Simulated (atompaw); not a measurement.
Reading a pseudo-wave (americium (Am))

Columns: radius, all-electron u(r) and pseudo u(r) of the 6p shell (level -24.38 eV) of americium in the configuration [Xe] 4f14 5d10 5f7 6s2 6p6 6d0 7s1.75 7p0; PBEsol, scalar-relativistic, PAW (atompaw) scheme, atompaw 4.2.0.5.

| r (bohr) | all-electron | pseudo |
| --- | --- | --- |
| 0.115 | -0.2154 | 0.0147 |
| 0.231 | 0.2957 | 0.0581 |
| 0.346 | 0.0988 | 0.1267 |
| 0.462 | -0.3234 | 0.2167 |
| 0.577 | -0.4694 | 0.3205 |
| 0.692 | -0.3395 | 0.4318 |
| 0.808 | -0.0682 | 0.5444 |
| 0.923 | 0.2243 | 0.6494 |
| 1.038 | 0.4777 | 0.7413 |
| 1.154 | 0.6702 | 0.8158 |
| 1.269 | 0.7966 | 0.8681 |
| 1.385 | 0.8677 | 0.8976 |
| 1.500 | 0.8937 | 0.9038 |
| 1.615 | 0.8866 | 0.8890 |
| 1.731 | 0.8559 | 0.8562 |
| 1.846 | 0.8101 | 0.8101 |
| 1.962 | 0.7545 | 0.7545 |
| 2.077 | 0.6948 | 0.6948 |
| 2.192 | 0.6337 | 0.6337 |
| 2.308 | 0.5731 | 0.5731 |
| 2.423 | 0.5154 | 0.5154 |
| 2.538 | 0.4612 | 0.4612 |
| 2.654 | 0.4105 | 0.4105 |
| 2.769 | 0.3644 | 0.3644 |
| 2.885 | 0.3222 | 0.3222 |
| 3.000 | 0.2845 | 0.2845 |

**Question.** How many radial nodes do the two functions have?

**Answer.** The all-electron 6p function has n − l − 1 = 4 (the table is too coarse to show those close to the nucleus); the pseudo-wave has 0, since the states of the same l below it are removed with the core.

**Question.** At about which radius was the pseudo-wave matched?

**Answer.** 1.90 bohr. The columns agree to 0.0005 from 1.73 bohr on; several derivatives are matched, so the curves merge somewhat inside the radius.

**Question.** Where does each function peak?

**Answer.** Outermost all-electron maximum near 1.50 bohr, pseudo maximum near 1.50 bohr (to the table’s step).

**Question.** Is the pseudo-wave norm-conserving?

**Answer.** No, it belongs to a PAW set: the norm inside the radius is not constrained, and the difference is carried by the augmentation charge.

Cost: the atompaw run behind this took 25 s on one thread (processor not recorded).
